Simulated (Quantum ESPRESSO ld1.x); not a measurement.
Q: The einsteinium ion Es+, configuration [Rn] 5f11 6d1 (not the ground configuration). Method: Dirac Kohn-Sham, relativistic LDA (MacDonald-Vosko exchange, VWN5 correlation), spin-unpolarised, spherical densities, point nucleus; open shells are shared between the two j in proportion to 2j + 1; computed with ld1.x of Quantum ESPRESSO 7.5. Some entries of the table are withheld. Estimate them.

orbital     occ.  eigenvalue (eV)  <r> (bohr)  <r^2> (bohr^2)
1s1/2          2          -137827     0.01223       0.0002127
2s1/2          2         -26508.1     0.05047        0.003094
2p1/2          2         -25608.4     0.04047        0.002099
2p3/2          4         -20145.9     0.05165        0.003254
3s1/2          2         -6852.79      0.1319         0.02007
3p1/2          2         -6447.17      0.1234             (1)
3p3/2          4         -5162.18      0.1434             (2)
3d3/2          4         -4546.06      0.1230             (3)
3d5/2          6         -4295.88      0.1288             (4)
4s1/2          2         -1821.07         (5)         0.09164
4p1/2          2              (6)      0.2818         0.09059
4p3/2          4              (7)      0.3202          0.1165
4d3/2          4         -998.592      0.3138          0.1135
4d5/2          6         -936.209      0.3249          0.1214
4f5/2          6         -553.981      0.3078          0.1102
4f7/2          8         -536.685      0.3131          0.1139
5s1/2          2         -420.909      0.5792          0.3754
5p1/2          2         -344.665      0.5974          0.4012
5p3/2          4         -254.759      0.6786          0.5173
5d3/2          4         -144.547      0.7432          0.6277
5d5/2          6         -131.162      0.7712          0.6760
6s1/2          2         -63.4626       1.283           1.843
6p1/2          2              (8)       1.436           2.328
6p3/2          4              (9)       1.724           3.365
5f5/2    4.71429         -11.5493       1.136           1.614
5f7/2    6.28571          -9.7595       1.185           1.779
6d3/2        0.4          -6.4473       2.972           10.56
6d5/2        0.6          -5.8779       3.192           12.17

A: 
(1) 3p1/2 <r^2> (bohr^2): 0.01790
(2) 3p3/2 <r^2> (bohr^2): 0.02392
(3) 3d3/2 <r^2> (bohr^2): 0.01775
(4) 3d5/2 <r^2> (bohr^2): 0.01933
(5) 4s1/2 <r> (bohr): 0.2846
(6) 4p1/2 eigenvalue (eV): -1634.90
(7) 4p3/2 eigenvalue (eV): -1287.11
(8) 6p1/2 eigenvalue (eV): -41.0683
(9) 6p3/2 eigenvalue (eV): -27.4691

Run time: the run behind this took 1.7 s of wall time on one thread (processor not recorded).
